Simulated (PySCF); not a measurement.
An unknown gives this computed stick spectrum. Computed with PySCF 2.14.0, density-fitted response routines, TDDFT B3LYP/def2-SVPD, vertical, gas phase, core orbitals frozen in the response. Geometries: GFN2-xTB, one conformer each.

```
state  E (eV)  λ (nm)       f
   S1    6.78   182.9  0.0077
   S2    7.06   175.7  0.0075
   S3    7.09   174.8  0.0036
   S4    7.21   171.9  0.0084
   S5    7.35   168.7  0.0026
   S6    7.43   166.9   0.011
   S7    7.47   166.1   0.062
   S8    7.61   162.8   0.020
```

Triplets computed (Tamm–Dancoff): 6.31, 6.56, 6.71 eV.

Orbital energies (eV): HOMO-3 -9.19, HOMO-2 -8.75, HOMO-1 -8.42, HOMO -8.13, LUMO -0.39, LUMO+1 -0.18, LUMO+2 0.11.

Problem. Which structure fits? All have the formula C4H9NOSi2.
A. `N#CC[SiH2]C[SiH2]C=O`
B. `C=CCO[Si@@H]([SiH3])C#N`
C. `N#C[C@H]1CO[SiH2]C[SiH2]1`

Solution. C. Its S1, at 6.78 eV, is the highest among the candidates; the nearest of the others has S1 at 5.74 eV. S1 is HOMO→LUMO (93%). Löwdin shares by element: HOMO oxygen 25%, carbon 24% or more, nitrogen 10% (atoms not listed hold the other 41%); LUMO silicon 36%, carbon 8% or more, hydrogen 7% or more (atoms not listed hold the other 49%). At the same level the other candidates give, for their lowest levels:
- `N#CC[SiH2]C[SiH2]C=O`: 3.35 eV (f 0.000); 5.05 eV (f 0.002); 5.76 eV (f 0.001); 6.00 eV (f 0.000); 6.22 eV (f 0.007); T1 2.70 eV; HOMO -7.36, LUMO -2.37 eV
- `C=CCO[Si@@H]([SiH3])C#N`: 5.74 eV (f 0.027); 6.11 eV (f 0.022); 6.44 eV (f 0.007); 6.47 eV (f 0.027); 6.80 eV (f 0.006); T1 4.53 eV; HOMO -7.78, LUMO -1.41 eV

Run times: 3 timed runs behind this (TDDFT B3LYP/def2-SVPD; inputs of 17 atoms) took 72 s to 2.8 min of wall time each, on one thread of Arm Neoverse V1 or Intel Xeon at 2.5 GHz. The hosts were shared, so the times are rough.
